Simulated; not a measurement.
The structure below was handed to an optimiser as a first guess. C4H11Ge (intended: SMILES CC(C)[CH][GeH3]), torsions set: C1-C2-C4-Ge5 = 90 deg, C1-C2-C3-H10 = 120 deg.

```xyz
16

C     -0.6444    -1.3780    -1.0502
C      0.1065    -0.9074     0.2178
C     -0.8775    -0.2801     1.2167
C      1.1636     0.0738    -0.1296
Ge     0.9093     1.9612    -0.2091
H     -1.7142    -1.2109    -0.9501
H     -0.2968    -0.8385    -1.9279
H     -0.4784    -2.4371    -1.2207
H      0.5704    -1.7729     0.7025
H     -0.8627    -0.8303     2.1554
H     -1.8893    -0.3087     0.8161
H     -0.6086     0.7547     1.4104
H      2.1325    -0.3483    -0.3589
H      1.9457     2.6014    -1.0737
H      0.9950     2.6282     1.1359
H     -0.4510     2.2925    -0.7348
```
Charge 0, spin multiplicity 2.

**Question.** Where does a relaxation with B3LYP (VWN5)/def2-TZVP, unrestricted as run take it?

**Answer.** After 35 energy evaluations the energy has fallen by 50.1 kJ/mol and the intended bonds are there. The end point (C1): minimum. The set torsions now read 150, 57°.

Final geometry:
Distances (Å): C1–C2 1.538, C1–H6 1.093, C1–H7 1.093, C1–H8 1.092, C2–C3 1.534, C2–C4 1.499, C2–H9 1.104, C3–H10 1.092, C3–H11 1.093, C3–H12 1.092, C4–Ge5 1.938, C4–H13 1.087, Ge5–H14 1.540, Ge5–H15 1.546, Ge5–H16 1.544; angles (°): C2–C1–H6 110.9, C2–C1–H7 110.7, C2–C1–H8 111.2, H6–C1–H7 108.0, H6–C1–H8 108.0, H7–C1–H8 107.9, C1–C2–C3 111.0, C1–C2–C4 111.2, C1–C2–H9 106.6, C3–C2–C4 113.8, C3–C2–H9 107.0, C4–C2–H9 106.8, C2–C3–H10 110.7, C2–C3–H11 110.9, C2–C3–H12 111.7, H10–C3–H11 107.9, H10–C3–H12 107.5, H11–C3–H12 108.0, C2–C4–Ge5 127.4, C2–C4–H13 115.8, Ge5–C4–H13 116.4, C4–Ge5–H14 108.6, C4–Ge5–H15 111.6, C4–Ge5–H16 112.1, H14–Ge5–H15 108.7, H14–Ge5–H16 108.7, H15–Ge5–H16 107.0.

Another start of this set ends 2.61 kJ/mol lower at this level (same bonds; that end against this one: another conformation, C–C–C–Ge torsions 117/120° against 24/150°; C1, close to Cs). At the end point <S²> = 0.75. Bonds are judged by distance (1.2 times the sum of covalent radii, 1.32 for bridging hydrogen, 1.5 where pieces are held stiffly; atoms across a flat four-ring of two O, N, S or halogen bridges, and doubly bridged s-block atoms, are not joined).
